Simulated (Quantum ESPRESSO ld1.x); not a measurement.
Q: The aim is neutral astatine in [Hg] 6p5. What will ld1.x (Quantum ESPRESSO 7.5) do with this input?

```
 &input
    zed=85.0,
    iswitch=1,
    rel=1,
    dft='PZ',
    config='[Hg] 6p5',
    noscf=.true.,
    prefix='ld1',
    max_out_wfc=37,
    file_charge='ld1.rho',
 /
```

A: Ran as typed. With noscf the program prints the levels of a bare nucleus, with no screening and no total energy; they are not those of the atom.

Output (excerpt):

```
     Program LD1 v.7.5 starts

     --------------------------- All-electron run ----------------------------

     scalar relativistic calculation

     atomic number is 85.00
     dft =PZ   lsd =0 sic =0 latt =0  beta=0.20 tr2=1.0E-14
     Exchange-correlation= PZ
                           (   1   1   0   0   0   0   0)
     mesh =2131 r(mesh) =  99.22091 a.u. xmin = -8.00 dx = 0.00800
     1 Ry =  13.60569312 eV, c = 137.03599908

     n l     nl                  e(Ry)          e(Ha)          e(eV)
     1 0     1S 1( 2.00)     -8098.0305     -4049.0152   -110179.3178
     2 0     2S 1( 2.00)     -2082.2277     -1041.1139    -28330.1517
     2 1     2P 1( 6.00)     -1910.8681      -955.4340    -25998.6846
     3 0     3S 1( 2.00)      -898.6108      -449.3054    -12226.2232
     3 1     3P 1( 6.00)      -847.6859      -423.8429    -11533.3537
     4 0     4S 1( 2.00)      -494.5418      -247.2709     -6728.5836
     4 1     4P 1( 6.00)      -473.3313      -236.6657     -6440.0008
     3 2     3D 1(10.00)      -818.6208      -409.3104    -11137.9041
     5 0     5S 1( 2.00)      -311.7114      -155.8557     -4241.0501
     5 1     5P 1( 6.00)      -300.9829      -150.4914     -4095.0807
     4 2     4D 1(10.00)      -461.0555      -230.5278     -6272.9801
     6 0     6S 1( 2.00)      -214.0907      -107.0453     -2912.8522
     5 2     5D 1(10.00)      -294.7172      -147.3586     -4009.8322
     4 3     4F 1(14.00)      -455.8908      -227.9454     -6202.7105
     6 1     6P 1( 5.00)      -207.9433      -103.9716     -2829.2126
```

Run on one thread of a shared host, so times are rough (Intel(R) Xeon(R) Processor @ 2.60GHz): 0.55 s of CPU time, 0.57 s wall on 2131 mesh points, peak memory 30 MiB.
